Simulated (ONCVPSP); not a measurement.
**Logarithmic derivatives: N, ONCV**

N, optimised norm-conserving Vanderbilt (ONCV), made with ONCVPSP 4.0.1 (PBEsol, scalar-relativistic). Core [He], reference 2s2 (charge +3). Waves: 2s: rc 0.70 bohr, ncon 5, nbas 9, qcut 10.4 1/bohr, 2 projectors, debl 3.1 Ha; p scattering state at 0.08 Ha: rc 0.70 bohr, ncon 4, nbas 9, qcut 9.5 1/bohr, local. Local part: the p channel. Core correction: none.

In the p channel the program set the typed energies aside and used 0.050 Ha.

The phase is arctan(r·R′/R) of the radial function R(r), unwrapped; energies in Ha, scanned from -4 to 5 Ha. A pole is an energy at which the radial function vanishes at the test radius. The pseudo phase is shifted by a multiple of π to meet the all-electron one at the reference energy, and phase errors are pseudo minus all-electron; the curves can meet again beyond the range given. Levels narrower than the energy grid can be missing from the lists of poles.

```
channel  radius (bohr)  reference energy (Ha)  poles, all-electron  poles, pseudo  unbroken range about the reference energy with phases within 0.05 rad  phase error 1 Ha above the reference energy (rad)
      s           0.71                  -2.49                 none           none                                                        the whole range                                             +0.000
      p           0.71                   0.05                 none           none                                                        the whole range                                             +0.001
```

Note: ghosts flagged at negative energy: s at -320.7 eV; no localised positive-energy state flagged. A true bound ghost makes a file unfit for plane-wave use.

Phases in the s channel:

```
E (Ha)  all-electron  pseudo
 -3.98         0.237   0.238
 -3.74         0.174   0.175
 -3.50         0.109   0.109
 -3.26         0.042   0.042
 -3.02        -0.027  -0.027
 -2.78        -0.097  -0.097
 -2.54        -0.167  -0.167
 -2.30        -0.237  -0.237
 -2.06        -0.306  -0.306
 -1.82        -0.373  -0.373
 -1.58        -0.438  -0.438
 -1.34        -0.501  -0.501
 -1.10        -0.560  -0.560
 -0.86        -0.617  -0.617
 -0.62        -0.671  -0.671
 -0.38        -0.722  -0.722
 -0.14        -0.769  -0.769
  0.10        -0.814  -0.814
  0.34        -0.856  -0.856
  0.58        -0.895  -0.895
  0.82        -0.931  -0.931
  1.06        -0.965  -0.965
  1.30        -0.997  -0.997
  1.54        -1.027  -1.027
  1.78        -1.055  -1.055
  2.02        -1.081  -1.081
  2.26        -1.106  -1.106
  2.50        -1.129  -1.129
  2.74        -1.151  -1.150
  2.98        -1.171  -1.171
  3.22        -1.190  -1.190
  3.46        -1.209  -1.208
  3.70        -1.226  -1.226
  3.94        -1.242  -1.242
  4.18        -1.258  -1.257
  4.42        -1.272  -1.272
  4.66        -1.287  -1.286
  4.90        -1.300  -1.299
```

The ONCVPSP run behind this took 3.5 s (wall time) on one thread (processor not recorded).
